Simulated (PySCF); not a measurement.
**Dipole polarisabilities along the noble gases**

Calculated with PySCF 2.14 for the ground configurations, without spin-orbit coupling: coupled response for Hartree-Fock and DFT, finite fields for MP2 and CCSD(T), with He nothing; Ne 1s2; Ar [Ne]; Kr [Ar] 3d10; Xe 4s2 4p6 4d10; Rn 5s2 5p6 5d10 frozen. Mean α in bohr³, C₆ of like pairs in atomic units.

| species | α UHF | α PBE | α PBE0 | α MP2 | α CCSD(T) | α recommended (Schwerdtfeger and Nagle) | C₆ UHF | C₆ PBE | C₆ PBE0 |
| --- | --- | --- | --- | --- | --- | --- | --- | --- | --- |
| He 1s2 (def2-TZVPPD, non-relativistic) | 1.293 | 1.455 | 1.406 | 1.317 | 1.340 | 1.384 | 1.332 | 1.545 | 1.481 |
| Ne [Ne] (def2-TZVPPD, non-relativistic) | 2.357 | 2.965 | 2.749 | 2.667 | 2.644 | 2.661 | 5.439 | 7.241 | 6.586 |
| Ar [Ar] (def2-TZVPPD, non-relativistic) | 10.75 | 11.77 | 11.33 | 11.03 | 11.04 | 11.083 ± 0.007 | 62.10 | 69.27 | 66.10 |
| Kr [Kr] (def2-TZVPPD, non-relativistic) | 16.47 | 18.01 | 17.30 | 16.79 | 16.84 | 16.78 ± 0.02 | 125.9 | 139.9 | 133.3 |
| Xe [Xe] (def2-TZVPPD with the def2 core potential (28 electrons), ECP) | 26.79 | 28.97 | 27.89 | 27.12 | 27.23 | 27.32 ± 0.2 | 282.9 | 310.0 | 296.3 |
| Rn [Rn] (def2-TZVPPD with the def2 core potential (60 electrons), ECP) | 32.84 | 35.66 | 34.30 | 33.35 | 33.45 | 35 ± 2 | 399.4 | 440.4 | 420.4 |

Hartree-Fock lacks correlation. PBE lies above the recommended values here, as self-interaction makes its density too diffuse. MP2 and CCSD(T) carry the error of the frozen core. All values carry a basis error.
